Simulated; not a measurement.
Here is a job for the program.
Input:
```yaml
crystal:
  periodic: [false, false, false]
  atoms:
    - {symbol: Ge, position_ang: [-0.00000000, -0.00000000, -0.33477338]}
    - {symbol: O, position_ang: [0.00000000, 0.00000000, 1.33909353]}
basis:
  gaussian:
    orbitals: 6-31G*
hamiltonian:
  xc: b3lyp
magnetization: {spin_polarized: true, initial_magnetization: 2}
accuracy: high
```

What does this run give for the <S^2>, number of basis functions, total energy?


The <S^2> is 2.006 and the number of basis functions is 50. The total energy comes out as -2151.8579 Eh. This is the triplet, an excited state: GeO's ground state is a singlet.

Roughly what does it cost on one core?

roughly 10 core-seconds.
